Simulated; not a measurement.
Computed with an electronic-structure code on PBE0-D4/def2-TZVP structures; ΔE is electronic, products minus reactants. CBS: MP2 limit from def2 TZ/QZ plus the TZ coupled-cluster correction, frozen cores. This one scheme is used for every species. DFT in def2-TZVPP. B3LYP here is the variant with VWN-RPA as its local correlation; programs differ in this. One conformer a species, not always the lowest.

Consider the ligand exchange at a B–C bond: `CB(F)CO` + `CCO` → `CCOB(C)F` + CH₃OH.

Problem. Is it downhill or uphill in electronic energy at CCSD(T)/CBS, and by how much? (An estimate is asked.)

Solution. The calculation gave: Downhill: ΔE = -152.8 kJ/mol.

Problem. What do these levels give: r2SCAN-D4, ωB97M-V, PBE, r2SCAN, PBE0, B3LYP, HF/def2-TZVPP, MP2/def2-TZVPP, SCS-MP2/def2-TZVPP, MP2/def2-QZVPP, SCS-MP2/def2-QZVPP, CCSD/CBS(def2)? (Estimate.)

Solution. The program gave: r2SCAN-D4 -152.2, ωB97M-V -150.8, PBE -143.1, r2SCAN -151.7, PBE0 -146.0, B3LYP -152.8, HF/def2-TZVPP -161.6, MP2/def2-TZVPP -156.0, SCS-MP2/def2-TZVPP -157.0, MP2/def2-QZVPP -155.1, SCS-MP2/def2-QZVPP -156.1, CCSD/CBS(def2) -152.8 kJ/mol.

Largest T1 diagnostic among the species: 0.012.

In def2-TZVPP, CCSD(T) changes the Hartree–Fock value by +7.0 kJ/mol (the triples alone add −0.0 kJ/mol) and MP2 changes it by +5.5 kJ/mol.

Wall times of runs on species here (6 to 14 atoms): PBE0-D4/def2-TZVPP single point (4 runs), 1.2 to 3.1 s each on 2 to 4 threads, plus one NVIDIA H100 GPU for one of the runs; CCSD(T)/def2-QZVPP single point, 87 s on 2 threads. They ran on AMD EPYC 7R13 or Arm Neoverse V2 (where recorded). Some hosts and some GPUs were shared, and the program was a development build.
